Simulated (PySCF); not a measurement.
Constitutional and geometric isomers with formula C2H5NSi. All species are isolated molecules in the gas phase. One relaxed conformer stands for each flexible species; it need not be the lowest. Strings in code marks are SMILES.

The dipole moment from two functionals at the same geometries (B3LYP-D3(BJ)/def2-TZVP), both in PySCF: PBE-D3(BJ)/def2-TZVP and B3LYP-D3(BJ)/def2-TZVP. B3LYP has the VWN-RPA correlation part, as in Gaussian. 

```tsv
species	PBE-D3(BJ)/def2-TZVP (D)	B3LYP-D3(BJ)/def2-TZVP (D)
`C#CN[SiH3]`	1.43	1.40
`N#CC[SiH3]`	3.94	4.03
`C[SiH]=C=N`	1.97	1.94
`C(#CN)[SiH3]`	3.00	2.90
`N1C=[SiH]C1`	3.53	3.61
`CN=C=[SiH2]`	5.65	5.83
```

Over these rows, drawn at random from the members with no instability flagged (it was tested for open shells, ions and some series alone), PBE minus B3LYP-D3(BJ): mean -0.03 D, from -0.18 D to +0.11 D.
